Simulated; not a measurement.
Valence configurations of the bohrium ion Bh+ (all share [Rn]). Method: Dirac Kohn-Sham, LDA (Slater exchange, Perdew-Wang correlation), spin-unpolarised, spherical densities, point nucleus; open shells fill j = l - 1/2 first; computed with a radial shooting solver on a logarithmic mesh with Libxc functionals. Energies are relative to 5f14 6d4 7s2; eigenvalues in eV.

| valence | E (eV) | e(5f5/2) | e(5f7/2) | e(6d3/2) | e(6d5/2) | e(7p1/2) |
|---|---|---|---|---|---|---|
| 5f14 6d4 7s2 | 0.000 | -46.443 | -42.354 | -13.818 | - | - |
| 5f14 6d5 7s1 | 3.124 | -44.983 | -40.896 | -12.882 | -11.146 | - |
| 5f14 6d4 7s1 7p1 | 5.951 | -47.591 | -43.500 | -14.746 | - | -9.663 |
| 5f13 6d4 7s1 7p2 | 43.514 | -56.471 | -52.247 | -18.168 | - | -10.905 |
| 5f14 6d4 7p2 | 12.023 | -48.696 | -44.604 | -15.632 | - | -10.197 |
| 5f14 6d3.5 7s2 7p0.5 | 2.506 | -48.030 | -43.938 | -14.909 | - | -9.619 |
| 5f13 6d4 7s2 7p1 | 36.994 | -55.375 | -51.153 | -17.279 | - | -10.382 |
| 5f14 6d3 7s2 7p1 | 5.294 | -49.640 | -45.543 | -16.004 | - | -10.141 |
| 5f14 6d3 7s1 7p2 | 11.599 | -50.747 | -46.649 | -16.885 | - | -10.662 |
| 5f14 6d4 7s1.5 7p0.5 | 2.961 | -47.022 | -42.932 | -14.287 | - | -9.378 |

NIST lists [Rn] 5f14 6d4 7s2 as the ground configuration; this level of theory agrees among the configurations tried. The energies are those of spherical spin-averaged densities, not of single terms.

Timing: 10 timed runs behind this took 0.3 to 0.33 s of wall time each (median 0.31 s), on one thread (processor not recorded).
